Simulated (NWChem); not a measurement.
Species: GaH2OF3; SMILES of its parts O.[F][Ga]([F])[F]

```xyz
7

Ga    -0.1425    -0.1702     0.0000
F     -0.7946     0.4613     1.4994
F      0.5482    -1.7665     0.0000
F     -0.7946     0.4613    -1.4994
O      1.4012     1.1739     0.0000
H      1.2882     1.7399    -0.7792
H      1.2882     1.7399     0.7792
```
Atoms are numbered in this order, from 1.

All runs use the structure optimised with PBE0/def2-SVP.

Symmetry labels are those of Cs in the frame above (b1 and b2, or b-type labels, depend on it).

List the 6 lowest vertical singlet excitations from LDA (Slater exchange, VWN5)/6-31G* (spherical d), full TDDFT (NWChem).


```json
[
 {"state": "S1", "energy (eV)": "6.37", "oscillator strength": "0.000", "symmetry": "a\"", "leading excitation (squared amplitude)": "HOMO → LUMO (0.99)"},
 {"state": "S2", "energy (eV)": "6.52", "oscillator strength": "0.003", "symmetry": "a'", "leading excitation (squared amplitude)": "HOMO−1 → LUMO (0.98)"},
 {"state": "S3", "energy (eV)": "6.61", "oscillator strength": "0.009", "symmetry": "a\"", "leading excitation (squared amplitude)": "HOMO−2 → LUMO (0.57)"},
 {"state": "S4", "energy (eV)": "6.70", "oscillator strength": "0.031", "symmetry": "a\"", "leading excitation (squared amplitude)": "HOMO−4 → LUMO (0.57)"},
 {"state": "S5", "energy (eV)": "6.72", "oscillator strength": "0.041", "symmetry": "a'", "leading excitation (squared amplitude)": "HOMO−3 → LUMO (0.96)"},
 {"state": "S6", "energy (eV)": "7.04", "oscillator strength": "0.115", "symmetry": "a'", "leading excitation (squared amplitude)": "HOMO−5 → LUMO (0.97)"}
]
```
